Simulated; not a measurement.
Reactions of C$_{3}$H$_{6}$Sn (`C#[C][SnH2][CH3]`).

Computed with an electronic-structure code on PBE0-D4/def2-TZVP structures; ΔE is electronic, products minus reactants. CBS: MP2 limit from def2 TZ/QZ plus the TZ coupled-cluster correction, frozen cores. This one scheme is used for every species, atoms too. DFT in def2-TZVPP. Open shells (•) are unrestricted, without spin–orbit coupling. Spin–orbit coupling would lower the free atoms: a little for C; strongly for Sn. Elements past krypton have def2 core potentials. For Ge, In, Sn outer-core shells are correlated without core-valence functions, so the limit isn't a true one: a few kJ/mol of doubt a bond, and 10 to 20 or more in all where bonds break to atoms. Scalar relativity is left out up to krypton. One conformer a species, not always the lowest.

```
                                                                                         reaction  PBE0-D4 (kJ/mol)  CCSD/CBS(def2) (kJ/mol)  HF/CBS(def2) (kJ/mol)  CCSD(T)/CBS(def2) (kJ/mol)
                      `C#[C][SnH2][CH3]` + `F[SiH2][GeH3]` → `[CH3][SnH2][SiH2]F` + `C#[C][GeH3]`                -5                       -2                     -2                          -2
  `C#[C][SnH2][CH3]` + `C[O][Al]([OH])[SiH3]` → `C#[C][SnH]([CH3])[CH3]` + `[OH][Al]([OH])[SiH3]`               -83                      -94                    -69                         -96
                                `C#[C][SnH2][CH3]` + `N[SiH3]` → `[CH3][SnH2][SiH2]N` + acetylene                -8                        4                     21                           3
                                         `C#[C][SnH2][CH3]` + HCl → `[CH3][SnH2][Cl]` + acetylene               -81                      -80                    -92                         -77
                                                   `C#[C][SnH2][CH3]` → `[CH3]`• + `C#[C][SnH2]`•               298                      311                    197                         320
                                                           `C#[C][SnH2][CH3]` → 3 C• + 6 H• + Sn•              3581                     3542                   2625                        3600
                                              `C#[C][SnH2][CH3]` + BH₃ → `[BH2][SnH2][C]#C` + CH₄               -20                      -13                    -10                         -12
                    `C#[C][SnH2][CH3]` + `C=[C](F)[InH2]` → `C=[C](F)[SnH2][CH3]` + `C#[C][InH2]`                -6                       -6                     -5                          -6
`C#[C][SnH2][CH3]` + `[SiH3]O[SiH](Cl)O[SiH3]` → `C#[C][SnH]([CH3])[Cl]` + `[SiH3]O[SiH2]O[SiH3]`                21                       14                      6                          15
             `C#[C][SnH2][CH3]` + `C[O][GeH]([F])[F]` → `C#[C][Ge]([F])([F])[O]C` + `[CH3][SnH3]`                 6                       11                      9                          12
```

Largest T1 diagnostic: 0.019, for `C#[C][SnH2]`•.

Wall-clock times of runs on species here (2 to 13 atoms): PBE0-D4/def2-TZVPP single point (26 runs), 0.2 to 20 s each on 2 to 4 threads, plus one NVIDIA H100 GPU for 3 of the runs; PBE0-D4/def2-TZVP relaxation (26 runs), 0.65 s to 1.8 min each on 2 to 4 threads, plus one NVIDIA H100 GPU for 3 of the runs; CCSD(T)/def2-TZVPP single point (26 runs), 0.25 s to 9.9 min each on 2 to 4 threads, plus one NVIDIA H100 GPU for 3 of the runs; PBE0-D4/def2-TZVP vibrational analysis (21 runs), 1.5 s to 4.2 min each on 2 to 4 threads, plus one NVIDIA H100 GPU for one of the runs. They ran on various AMD EPYC and Arm Neoverse processors (where recorded). Some hosts and some GPUs were shared, so the times are rough. The program was a development build.
